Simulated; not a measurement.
Results of a calculation; reference values are marked as such.
Q: Numerical settings for the astatine ion At3+, [Hg] 6p2. Level of theory: Dirac Kohn-Sham, PBE, spin-unpolarised, spherical densities, finite nucleus; open shells fill j = l - 1/2 first; Fermi nuclear charge, rms radius 5.5391 fm (a radial shooting solver on a logarithmic mesh with Libxc functionals). The defaults (mesh step 0.008 in ln r, mesh end at 40 bohr or more with all orbitals vanishing there, Anderson mixing 0.5 over 9 steps, residual threshold near 1e-9 with the energy settled to 1e-9 hartree or 1e-11 of itself, here a cap of 92 iterations) give E = -22917.622 hartree and 6p1/2 at -34.741 eV in 14 iterations. Run on one thread of a shared host, so times are rough (Arm Neoverse V1): 0.18 s of CPU time, 0.18 s wall, 14 iterations on 2259 mesh points. One setting is changed at a time: mesh step in ln r 0.08; mesh step in ln r 0.012; mesh step in ln r 0.12; mesh end (bohr) 1; mesh end (bohr) 8; residual threshold 0.001; residual threshold 1e-16; mixing 1; linear mixing, mixing 0.5; linear mixing, mixing 0.2; mixing history 3; iteration cap 8. Which runs fail to converge, and which converge to a wrong energy?

A: Not converged within the cap: mesh step in ln r 0.08; mesh step in ln r 0.12; residual threshold 1e-16; iteration cap 8. Settled on a wrong energy, with an occupied level pushed above zero by the early mesh end: mesh end (bohr) 1 (+310 hartree). Apart from these: no run marked as converged misses the energy by more than 1 mhartree.
